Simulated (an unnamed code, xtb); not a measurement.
# GaH3SiTe: which of two structures lies lower

Structure a is `[SiH3][Te][Ga]`, a singlet and structure b is a singlet given by its coordinates. Both are isolated molecules in the gas phase, relaxed with PBE0-D3(BJ)/def2-SVP.

a (Å):

| atom | x (Å) | y (Å) | z (Å) |
| --- | --- | --- | --- |
| Ga | 1.4762 | -1.2105 | 2.0892 |
| Si | -0.0085 | 1.3688 | 3.0539 |
| Te | -0.6408 | 0.0700 | 1.0483 |
| H | -1.0575 | 1.3867 | 4.1143 |
| H | 0.4436 | 2.7582 | 2.7530 |
| H | 1.1947 | 0.6350 | 3.6411 |

b (Å):

```yaml
atoms:
  - { symbol: Ga, position_ang: [1.3860, -0.9111, 1.3810] }
  - { symbol: Si, position_ang: [0.5162, 0.3593, -0.7111] }
  - { symbol: Te, position_ang: [-0.7793, -1.8961, -0.6342] }
  - { symbol: H, position_ang: [-1.7125, -1.3978, 0.6571] }
  - { symbol: H, position_ang: [-0.5286, 1.4014, -1.0016] }
  - { symbol: H, position_ang: [1.2224, 0.1127, -2.0198] }
```

Close contacts (Å): Ga1–Si2 2.60, Ga1–Te3 3.12, Si2–Te3 2.60, Si2–H5 1.50, Si2–H6 1.51, Te3–H4 1.67.

Quicker runs give these differences E(b) − E(a): GFN2-xTB +25.7 kcal/mol; HF/STO-3G +41.5 kcal/mol (at GFN2-xTB geometries); r2SCAN-D4/def2-SVP +27.5 kcal/mol (at GFN2-xTB geometries).

Task: Estimate E(b) − E(a) at the level CCSD(T)/def2-TZVP.

Result: Calculated at CCSD(T)/def2-TZVP: E(b) − E(a) = +31.6 kcal/mol, so structure a lies lower.

Level by level:

```csv
level,geometry,E(b) − E(a) (kcal/mol),departure from the last row (kcal/mol),"job, with rough time for the two"
GFN2-xTB,GFN2-xTB,+25.7,−5.9,optimisation
HF/STO-3G,GFN2-xTB,+41.5,+9.9,"single point, 5 s"
r2SCAN-D4/def2-SVP,GFN2-xTB,+27.5,−4.1,"single point, 3.1 s"
PBE0-D3(BJ)/def2-SVP,PBE0-D3(BJ)/def2-SVP,+29.2,−2.4,"optimisation, 47 s"
HF/def2-TZVP,PBE0-D3(BJ)/def2-SVP,+35.3,+3.7,part of the CCSD(T) run
MP2/def2-TZVP,PBE0-D3(BJ)/def2-SVP,+35.0,+3.4,part of the CCSD(T) run
CCSD(T)/def2-TZVP,PBE0-D3(BJ)/def2-SVP,+31.6,,"single point, 83 s"
```

None of the levels shown reverses the order. The largest departure from CCSD(T)/def2-TZVP is that of HF/STO-3G, 9.9 kcal/mol.

With harmonic frequencies from PBE0-D3(BJ)/def2-SVP (ideal gas, rigid rotor, one conformer each, 400 K, 1 atm): on the last row, ΔE + ΔZPE = +30.0, ΔH = +30.6, ΔG = +29.2 kcal/mol.

The correlated steps freeze 18 core orbitals; the filled d shell of Ga and Te is correlated, in a basis made for valence electrons. Atoms past krypton carry core potentials in the def2 sets, other sets are all-electron and non-relativistic, and no spin–orbit term is included. Mirror images aren't counted in ΔG. Run with the unnamed code, xtb 6.7.1; the last row on 2 threads of Arm Neoverse V2 on a shared host.
